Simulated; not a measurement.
C4H16In2N2, singlet, at a GFN2-xTB geometry (such geometries of metal compounds can be far from the true shape) (all electrons, no relativity). Base run: B3LYP/STO-3G.

Here is a job for the program.
Input:
```yaml
crystal:
  periodic: [false, false, false]
  atoms:
    - {symbol: In, position_ang: [1.66962496, 0.01406141, -0.04146862]}
    - {symbol: In, position_ang: [-1.66962496, -0.01406141, 0.04146862]}
    - {symbol: N, position_ang: [-0.01278569, 1.51327878, -0.00165120]}
    - {symbol: H, position_ang: [-0.03579011, 2.12545251, -0.81448063]}
    - {symbol: H, position_ang: [-0.00014328, 2.12752605, 0.80984003]}
    - {symbol: C, position_ang: [2.43050477, -0.00207260, 2.03782334]}
    - {symbol: H, position_ang: [3.03412128, -0.88991909, 2.21714299]}
    - {symbol: H, position_ang: [1.57442372, -0.00772601, 2.71138414]}
    - {symbol: H, position_ang: [3.03755367, 0.87934437, 2.23528965]}
    - {symbol: C, position_ang: [2.32597113, 0.04213114, -2.15596034]}
    - {symbol: H, position_ang: [2.93721950, -0.82902546, -2.38368560]}
    - {symbol: H, position_ang: [2.90491201, 0.93993700, -2.36465126]}
    - {symbol: H, position_ang: [1.43753617, 0.03309242, -2.78619245]}
    - {symbol: N, position_ang: [0.01278569, -1.51327878, 0.00165120]}
    - {symbol: H, position_ang: [-0.00453260, -2.12756543, -0.80972390]}
    - {symbol: H, position_ang: [0.04046600, -2.12541313, 0.81436449]}
    - {symbol: C, position_ang: [-2.32639070, 0.00752820, 2.15590616]}
    - {symbol: H, position_ang: [-2.92283628, -0.87333315, 2.38554311]}
    - {symbol: H, position_ang: [-2.92042280, 0.89587691, 2.36264814]}
    - {symbol: H, position_ang: [-1.43794147, 0.01487771, 2.78614011]}
    - {symbol: C, position_ang: [-2.43008520, -0.04758674, -2.03776916]}
    - {symbol: H, position_ang: [-3.01861050, -0.94589483, -2.21513986]}
    - {symbol: H, position_ang: [-1.57401842, -0.04024412, -2.71133180]}
    - {symbol: H, position_ang: [-3.05193689, 0.82301424, -2.23714716]}
basis:
  gaussian:
    orbitals: STO-3G
hamiltonian:
  xc: b3lyp
```

The base run was repeated with changes; each row names its change, and settings that it needs were set with it.

| change | ΔE vs base (kcal/mol) |
|---|---|
| base | 0.000 |
| lower_state_search = light | 0.000 |
| final_grid = 6, 12, 29 | 0.009 |
| nuclear_model = gaussian | (withheld) |
| lower_state_search = full | 0.000 |
| accuracy = high | -0.006 |
| point_charge = charge:0.5 position_ang:-0.4371, -4.9168, 4.7818 | 0.438 |
| final_grid = 10, 20, 41 | -0.001 |
| point_charge = charge:1.0 position_ang:-0.6901, 3.0948, 6.0974 | -1.34 |
| point_charge = charge:-1.0 position_ang:-1.2086, 1.2846, -6.6423 | 0.590 |

Q: Complete the blanks.

A: 
- nuclear_model = gaussian, ΔE vs base (kcal/mol): 54.17
